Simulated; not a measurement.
`C[N](C)[GaH2]` + `[CH3][AlH][Cl]` → `[CH3][Al]([Cl])[GaH2]` + `CNC`  (formal exchange of groups at a Ga–N bond)

Gas-phase electronic energies from the program, PBE0-D4/def2-TZVP geometries. CBS: MP2 limit from def2 TZ/QZ plus the TZ coupled-cluster correction, frozen cores. Functionals use def2-TZVPP. B3LYP here is the variant with VWN-RPA as its local correlation; programs differ in this. For Ga outer-core shells are correlated without core-valence functions, which leaves a few kJ/mol of doubt a bond. Scalar relativity is left out up to krypton.

Is it downhill or uphill in electronic energy at CCSD(T)/CBS, and by how much? (Best estimate.)

The program gave: Uphill: ΔE = +35.8 kJ/mol.

What do these levels give: revPBE-D4, BHLYP-D4, ωB97X-V, B3LYP, r2SCAN0, LC-ωPBE, MP2/def2-SVP, CCSD(T)/def2-SVP, HF/def2-TZVPP, HF/def2-QZVPP, MP2/def2-QZVPP, SCS-MP2/def2-QZVPP? (Estimate.)

Computed: revPBE-D4 26.1, BHLYP-D4 28.5, ωB97X-V 31.6, B3LYP 25.6, r2SCAN0 27.3, LC-ωPBE 27.6, MP2/def2-SVP 58.3, CCSD(T)/def2-SVP 50.7, HF/def2-TZVPP 21.8, HF/def2-QZVPP 22.6, MP2/def2-QZVPP 46.1, SCS-MP2/def2-QZVPP 42.7 kJ/mol.

Largest T1 diagnostic among the species: 0.015.

At CCSD(T), def2-SVP lies +14.9 kJ/mol from the extrapolated value and def2-TZVPP +1.6 kJ/mol. From r2SCAN to r2SCAN0 (25 % exact exchange), in def2-TZVPP and without D4, ΔE moves by −4.5 kJ/mol. The D4 term adds +5.7 kJ/mol with B3LYP and +2.8 kJ/mol with PBE0; it sums over pairs of atoms, weighted by their polarisabilities, and B3LYP, whose exchange is more repulsive, gets the larger term.

Wall times of runs on species here (7 to 12 atoms): revPBE-D4/def2-TZVPP single point (4 runs), 1.4 to 2.9 s each on 2 to 4 threads; PBE0-D4/def2-TZVP vibrational analysis (4 runs), 46 s to 2.8 min each on 2 to 4 threads, plus one NVIDIA H100 GPU for one of the runs. They ran on AMD EPYC 7R13 or Arm Neoverse V1 (where recorded). Some hosts and some GPUs were shared, and the program was a development build.
